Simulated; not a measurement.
Reactions of CH7ClGeOSi, SMILES `CO[SiH](Cl)[GeH3]`.

Calculated with an electronic-structure code (gas phase, PBE0-D4/def2-TZVP geometries, no zero-point term in ΔE). CCSD(T)/CBS adds triple-zeta CCSD(T) − MP2 to the extrapolated MP2 energy (def2 sets, frozen cores). This one scheme is used for every species. DFT in def2-TZVPP. def2 core potentials past Kr. For Ge, In, Mo, Se outer-core shells are correlated without core-valence functions, which leaves a few kJ/mol of doubt a bond. Scalar relativity is left out up to krypton. Each species was taken in one conformer, which may not be the lowest.

```csv
reaction,ωB97M-V (kcal/mol),PBE-D4 (kcal/mol)
`CO[SiH](Cl)[GeH3]` + `OC#C[SiH3]` → `[SiH3]C#C[O][GeH3]` + `CO[SiH2]Cl`,-9.5,-5.7
`CO[SiH](Cl)[GeH3]` + `C[SiH2]N` → `C[SiH2][NH][GeH3]` + `CO[SiH2]Cl`,-1.7,2.2
`CO[SiH](Cl)[GeH3]` + `[NH2][Ge][OH]` → `C[O][Ge][NH2]` + `O[SiH](Cl)[GeH3]`,-2.3,-3.0
`CO[SiH](Cl)[GeH3]` + `[CH3][AlH][SH]` → `[CH3][AlH][S][GeH3]` + `CO[SiH2]Cl`,-11.2,-8.5
`CO[SiH](Cl)[GeH3]` + `N[SiH](F)[SeH]` → `N[SiH](Cl)[GeH3]` + `CO[SiH](F)[SeH]`,-2.7,-2.9
`CO[SiH](Cl)[GeH3]` + `[O]=[Mo](=[O])([OH])[F]` → `O[SiH](Cl)[GeH3]` + `C[O][Mo](=[O])(=[O])[F]`,-3.8,-4.8
`CO[SiH](Cl)[GeH3]` + `[CH3][InH][C]#N` → `C[SiH](Cl)[GeH3]` + `C[O][InH][C]#N`,11.2,8.3
`CO[SiH](Cl)[GeH3]` + `C[B](F)[GeH3]` → `CO[SiH](C)[GeH3]` + `F[B](Cl)[GeH3]`,2.5,1.6
`CO[SiH](Cl)[GeH3]` + `[SiH3][SiH2][SiH2][SiH3]` → `[SiH3][SiH2][SiH2][GeH3]` + `CO[SiH]([SiH3])Cl`,-2.3,-2.0
`CO[SiH](Cl)[GeH3]` + `[SiH3][SeH]` → `[SiH3][Se][GeH3]` + `CO[SiH2]Cl`,-14.5,-12.0
```

(1) Give the CCSD(T)/CBS values in the same order. (An estimate is asked.)

Largest T1 diagnostic: 0.025, for `[O]=[Mo](=[O])([OH])[F]`.

Results:

(1) The calculation gave: -9.2, -1.9, -2.5, -11.1, -2.7, -4.5, 10.1, 2.5, -2.3, -14.5 kcal/mol.

Wall times of runs on species here (6 to 15 atoms): PBE-D4/def2-TZVPP single point (27 runs), 0.95 to 8 s each on 2 to 8 threads; B97M-V/def2-TZVPP single point (24 runs), 3 to 25 s each on 2 to 8 threads; PBE0-D4/def2-TZVP relaxation (27 runs), 6.5 s to 2.1 min each on 2 to 8 threads, plus one NVIDIA H100 GPU for one of the runs; PBE0-D4/def2-TZVP vibrational analysis (23 runs), 29 s to 3.4 min each on 2 to 8 threads. They ran on various AMD EPYC, Arm Neoverse and Intel Xeon processors (where recorded). Some hosts and some GPUs were shared, and the program was a development build.
